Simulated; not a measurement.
All-electron atom: Bi III in [Hg] 6p1 (the NIST ground configuration). All-electron calculation, scalar-relativistic Kohn-Sham, exchange-only B88, spin-polarised, spherical densities, point nucleus; open shells are filled with parallel spins first (spin-orbit coupling, left out, can overturn this in heavy ions). Program: a radial shooting solver on a logarithmic mesh with Libxc functionals.

Radial electron density D(r) = 4 pi r^2 rho(r):

| r (bohr) | D(r) (e/bohr) | spin D(r) |
|---|---|---|
| 0.0006029 | 6.324 | -0.0000227 |
| 0.0007075 | 8.014 | -0.0000286 |
| 0.0008303 | 10.12 | -0.0000359 |
| 0.0009743 | 12.74 | -0.0000447 |
| 0.001143 | 15.97 | -0.0000554 |
| 0.001342 | 19.92 | -0.0000679 |
| 0.001575 | 24.70 | -0.0000823 |
| 0.001863 | 30.73 | -0.0000990 |
| 0.002186 | 37.52 | -0.000116 |
| 0.002565 | 45.39 | -0.000131 |
| 0.00301 | 54.31 | -0.000143 |
| 0.003532 | 64.14 | -0.000146 |
| 0.004145 | 74.62 | -0.000131 |
| 0.004865 | 85.30 | -0.0000867 |
| 0.005709 | 95.56 | 0.00000596 |
| 0.006699 | 104.6 | 0.000174 |
| 0.007861 | 111.6 | 0.000453 |
| 0.009226 | 115.6 | 0.000893 |
| 0.01083 | 116.4 | 0.00155 |
| 0.01281 | 113.7 | 0.00253 |
| 0.01503 | 109.1 | 0.00380 |
| 0.01764 | 104.7 | 0.00539 |
| 0.0207 | 103.0 | 0.00720 |
| 0.02429 | 106.9 | 0.00897 |
| 0.0285 | 117.3 | 0.0103 |
| 0.03345 | 132.6 | 0.0105 |
| 0.03925 | 148.1 | 0.00906 |
| 0.04606 | 157.3 | 0.00570 |
| 0.05405 | 155.7 | 0.00107 |
| 0.06343 | 143.9 | -0.00296 |
| 0.07444 | 129.7 | -0.00371 |
| 0.08735 | 123.7 | 0.000682 |
| 0.1033 | 131.3 | 0.00943 |
| 0.1213 | 144.5 | 0.0161 |
| 0.1423 | 147.7 | 0.0149 |
| 0.167 | 131.6 | 0.00593 |
| 0.196 | 104.5 | -0.00127 |
| 0.23 | 86.13 | 0.00468 |
| 0.2699 | 87.28 | 0.0215 |
| 0.3167 | 97.90 | 0.0302 |
| 0.3717 | 98.49 | 0.0171 |
| 0.4361 | 81.60 | -0.00153 |
| 0.5118 | 57.09 | 0.00774 |
| 0.6006 | 38.49 | 0.0507 |
| 0.7048 | 29.93 | 0.0851 |
| 0.8338 | 26.44 | 0.0604 |
| 0.9785 | 22.67 | -0.00755 |
| 1.148 | 17.24 | -0.0390 |
| 1.347 | 11.74 | 0.0366 |
| 1.581 | 7.489 | 0.213 |
| 1.856 | 4.660 | 0.408 |
| 2.178 | 2.839 | 0.521 |
| 2.555 | 1.639 | 0.502 |
| 2.999 | 0.8550 | 0.377 |
| 3.519 | 0.3861 | 0.222 |
| 4.13 | 0.1451 | 0.101 |
| 4.846 | 0.04366 | 0.0351 |
| 5.733 | 0.009259 | 0.00821 |
| 6.728 | 0.001513 | 0.00142 |
| 7.895 | 0.0001667 | 0.000162 |

D(r) has 4 maxima, at r = 0.0103, 0.0487, 0.136, 0.346 bohr, and minima at 0.0202, 0.0867, 0.245 bohr, inside which lie 1.87, 10.95, 30.01 electrons.

Cost: the run behind this took 0.6 s (wall time) on one thread (processor not recorded).
